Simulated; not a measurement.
Results of a calculation; reference values are marked as such.
Spin polarisation of the 6p4 shell in At+. Start: [Hg] 6p(up 2, down 2); electrons of 6p are moved from spin down to spin up, other shells keep equal spins. Code: a radial shooting solver on a logarithmic mesh with Libxc functionals. Model: scalar-relativistic Kohn-Sham, PBE, spin-polarised, spherical densities, point nucleus. Estimate the energy gained and the exchange splitting at a moment of 2 Bohr magnetons.

Answer. At moment 2 the spin-polarisation energy is -0.682 eV and the 6p exchange splitting 1.370 eV, that is 0.685 eV per Bohr magneton; E = -I m^2/4 would give I = 0.682 eV.

Timing: of two timed runs behind this, the shorter took 0.34 s of wall time and the longer 0.36 s, on one thread (processor not recorded).
